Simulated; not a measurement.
CH$_{9}$N$_{3}$OSn (`C[O][Sn]([NH2])([NH2])[NH2]`). Charge 0, multiplicity 1. Sn: def2 effective core potential.

Cartesian coordinates in Å:
```
C -1.305 1.881 -0.647
O -0.288 1.023 -1.104
Sn 0.333 -0.459 0.013
N 1.075 -1.739 -1.358
N -1.226 -1.296 0.953
N 1.522 0.353 1.430
H -1.636 2.499 -1.488
H -0.951 2.553 0.146
H -2.176 1.333 -0.266
H 2.030 -2.020 -1.179
H 1.042 -1.331 -2.285
H -1.383 -2.266 0.720
H -1.240 -1.181 1.956
H 1.963 -0.314 2.049
H 2.238 0.964 1.059
```

(1) List the harmonic frequencies (cm⁻¹, unscaled) at PBE0-D4/def2-TZVP. (An estimate is asked.)

(2) Is this a minimum?

(3) Give the ideal-gas thermochemistry at 298.15 K and 1 bar (rigid rotor, harmonic oscillator; point group C1, symmetry number 1).

Answers

(1) Computed: 51, 81, 96, 121, 131, 153, 166, 170, 196, 253, 264, 458, 512, 551, 570, 626, 635, 645, 812, 837, 856, 1117, 1179, 1196, 1475, 1493, 1501, 1556, 1561, 1564, 2993, 3050, 3083, 3538, 3547, 3567, 3636, 3646, 3670.

(2) Yes, all 39 modes are real.

(3) Zero-point energy 308.4 kJ/mol; H(298) − E = 341.0 kJ/mol; entropy 441.8 J/(mol·K), of which translation 174.8, rotation 117.9, vibration 149.1; G(298) − E = 209.3 kJ/mol. Modes under 100 cm⁻¹ are hindered rotations or soft bends, so the harmonic entropy is rough.

Wall times of runs on this molecule (15 atoms): PBE0-D4/def2-TZVP relaxation, 1.7 min; PBE0-D4/def2-TZVP vibrational analysis, 8.8 min. They ran on 4 threads of Arm Neoverse V1. The hosts were shared, and the program was a development build.
